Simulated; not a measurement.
One change: `CN[SiH2][SiH2]N` becomes `C=N[SiH2]NC`.

PBE0-D4/def2-TZVP geometries, multiplicity 1. Each molecule was computed in one conformer, which needn't be the lowest.

```csv
property,`CN[SiH2][SiH2]N`
HOMO–LUMO gap (PBE0/def2-TZVPP) / eV,6.47
LUMO energy (B3LYP/def2-TZVPP) / eV,-0.24
HOMO–LUMO gap (ωB97M-V/def2-TZVPP) / eV,10.35
HOMO energy (ωB97M-V/def2-TZVPP) / eV,-8.76
size of the dipole moment (PBE/def2-TZVPP) / D,1.44
size of the dipole moment (ωB97M-V/def2-TZVPP) / D,1.41
```

**Question.** Give the same properties after the change, and the shifts. (Estimate.)

**Answer.** The calculation gave: 
| property | `C=N[SiH2]NC` | shift |
| --- | --- | --- |
| HOMO–LUMO gap (PBE0/def2-TZVPP) / eV | 6.00 | -0.47 |
| LUMO energy (B3LYP/def2-TZVPP) / eV | -1.04 | -0.80 |
| HOMO–LUMO gap (ωB97M-V/def2-TZVPP) / eV | 10.53 | 0.18 |
| HOMO energy (ωB97M-V/def2-TZVPP) / eV | -9.12 | -0.36 |
| size of the dipole moment (PBE/def2-TZVPP) / D | 1.16 | -0.28 |
| size of the dipole moment (ωB97M-V/def2-TZVPP) / D | 1.21 | -0.20 |

With PBE0 the HOMO falls by 0.29 eV and the LUMO falls by 0.75 eV, so the gap narrows by about 0.46 eV. PBE moves the HOMO by -0.23 eV and ωB97M-V by -0.36 eV. Dipoles are sizes alone; their direction can turn.

B3LYP here is the variant with VWN-RPA as its local correlation; programs differ in this.

Positive LUMOs are unbound, so they and the gaps depend on the basis.

Wall-clock times of runs on species here (13 to 15 atoms): PBE0-D4/def2-TZVPP single point (2 runs), 2.6 to 12 s each on 2 to 4 threads, plus one NVIDIA H100 GPU for one of the runs; PBE0-D4/def2-TZVP relaxation (2 runs), 37 to 48 s each on 2 to 4 threads, plus one NVIDIA H100 GPU for one of the runs. They ran on AMD EPYC 7R13 or Arm Neoverse V2. The hosts and some GPUs were shared with other jobs. The program was a development build.
